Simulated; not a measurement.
Values are calculated unless marked as measured or tabulated.
Bh4+, 103 electrons, occupied as [Xe] 4f14 5d10 5f14 6s1.5 6p6 6d3 7d0.5 (fractional occupations, a model configuration).

Code: a radial shooting solver on a logarithmic mesh with Libxc functionals. Model: scalar-relativistic Kohn-Sham, revPBE, spin-polarised, spherical densities, finite nucleus; open shells are filled with parallel spins first (spin-orbit coupling, left out, can overturn this in heavy ions); Fermi nuclear charge, rms radius 5.97 fm (estimated from 0.836 A^(1/3) + 0.57 fm).

Energy parts (hartree):
| part | energy |
|---|---|
| total | -41475.1180 |
| kinetic | 52898.2633 |
| electron-nucleus | -108569.6034 |
| Hartree | 14820.6967 |
| exchange-correlation | -624.4747 |

Orbitals (lengths in bohr, moments of r in powers of bohr; r(90%) holds 90 % of the orbital's charge):
orbital  occ.  eigenvalue (hartree)      <r>  r(90%)
1s up       1             -6244.287  0.01069  0.0202
1s down     1             -6244.285  0.01069  0.0202
2s up       1             -1244.552  0.04483  0.0707
2s down     1             -1244.547  0.04483  0.0707
2p up       3             -964.9788  0.04412  0.0725
2p down     3             -964.9741  0.04412  0.0725
3s up       1             -330.3065   0.1165   0.172
3s down     1             -330.3041   0.1165   0.172
3p up       3             -255.1490   0.1247   0.187
3p down     3             -255.1465   0.1247   0.187
3d up       5             -204.9210   0.1146   0.177
3d down     5             -204.9173   0.1146   0.177
4s up       1             -92.91869   0.2489   0.356
4s down     1             -92.91383   0.2489   0.356
4p up       3             -68.54353   0.2757   0.397
4p down     3             -68.53875   0.2757   0.397
4d up       5             -49.40326   0.2846   0.419
4d down     5             -49.39766   0.2846   0.419
4f up       7             -30.95295   0.2720   0.415
4f down     7             -30.94766   0.2720   0.415
5s up       1             -24.09519   0.4966   0.698
5s down     1             -24.08437   0.4966   0.698
5p up       3             -16.10946   0.5696   0.807
5p down     3             -16.09969   0.5695   0.807
5d up       5              -9.31327   0.6488   0.937
5d down     5              -9.30154   0.6482   0.936
5f up       7              -3.08030   0.8244    1.26
5f down     7              -3.05346   0.8182    1.25
6s up       1              -5.32443    1.048    1.48
6s down   0.5              -5.27195    1.042    1.47
6p up       3              -3.31580    1.300    1.85
6p down     3              -3.23208    1.291    1.84
6d up       3              -1.71206    1.765    2.57
6d down     0              -1.60986    1.774    2.60
6f up       0              -0.71949    3.271    4.83
7s up       0              -1.61907    2.305    3.24
7s down     0              -1.53470    2.332    3.27
7p up       0              -1.14811    2.922    4.12
7d up     0.5              -0.74328    4.004    5.64

The highest occupied level is 7d up at -20.226 eV. The configuration is held as typed, so some empty levels lie below it. The electron density at the nucleus is 2.568e+07 e/bohr^3 (large components only). Summed over all electrons, <r^2> = 54.20 bohr^2, which gives a Langevin (diamagnetic) susceptibility term of -42.9 x 10^-6 cm^3/mol. The spin density at the nucleus is 3939 e/bohr^3 (1s 11, 2s -4, 3s 4, 4s 4, 5s 5, 6s 3917).

The calculation behind this needed 0.51 s on one thread (processor not recorded).
